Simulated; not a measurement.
`[F][Sn]([F])([Cl])[I]` + `FC1=CB1` → `[F][SnH]([F])[I]` + `FC1=C(Cl)B1` at 298.15 K and 1 bar (redistribution).

Calculated with an electronic-structure code (gas phase, PBE0-D4/def2-TZVP geometries, no zero-point term in ΔE). CBS: MP2 limit from def2 TZ/QZ plus the TZ coupled-cluster correction, frozen cores. Elements past krypton have def2 core potentials. For I, Sn outer-core shells are correlated without core-valence functions, which leaves a few kJ/mol of doubt a bond.

| species | CCSD(T)/CBS energy (Eh) | H − E (kJ/mol) | S (J/(mol·K)) |
| --- | --- | --- | --- |
| `[F][Sn]([F])([Cl])[I]` | -1170.98597 | 37.2 | 387.0 |
| `FC1=CB1` | -201.81378 | 104.8 | 266.8 |
| `[F][SnH]([F])[I]` | -711.75729 | 48.2 | 352.6 |
| `FC1=C(Cl)B1` | -660.98825 | 85.4 | 299.7 |

H − E and S are ideal-gas, rigid-rotor, harmonic terms from PBE0-D4/def2-TZVP. 1 Eh = 2625.50 kJ/mol, R = 8.31446 J/(mol·K).

Problem. By hand: ΔE, ΔH, ΔS and ΔG.

Solution. ΔE = (-711.75729) + (-660.98825) − (-1170.98597) − (-201.81378) = 0.05421 Eh = 142.3 kJ/mol. Δ(H − E) = 48.2 + 85.4 − 37.2 − 104.8 = -8.4, so ΔH = 133.9 kJ/mol. ΔS = 352.6 + 299.7 − 387.0 − 266.8 = -1.5 J/(mol·K). ΔG = 133.9 − 298.15 × (-1.5)/1000 = 134.3 kJ/mol.

Problem. By hand: the equilibrium constant, and the temperature at which ΔG would vanish if ΔH and ΔS stayed fixed.

Solution. log₁₀ K = −ΔG/(RT ln 10) = -23.5. ΔH and −TΔS have one sign here, so there is no such temperature.

The number of gas molecules stays the same, so ΔS is small and ΔH decides. A doubt of 5 kJ/mol in ΔE shifts log₁₀ K by 0.9 here. These are equilibria of isolated gas molecules and say nothing of rates. Largest T1 diagnostic: 0.013 (customary marks: 0.02 for closed shells, 0.045 for open ones).

ΔS is within the doubt of such terms, so its sign, and with it that verdict, could turn.

Wall-clock times of runs on species here (5 to 6 atoms): PBE0-D4/def2-TZVP relaxation (4 runs), 4.6 to 28 s each on 2 threads, plus one NVIDIA H100 GPU for one of the runs; PBE0-D4/def2-TZVP vibrational analysis (4 runs), 20 to 90 s each on 2 threads, plus one NVIDIA H100 GPU for one of the runs. They ran on various AMD EPYC and Arm Neoverse processors. The hosts and some GPUs were shared, so the times are rough. The program was a development build.
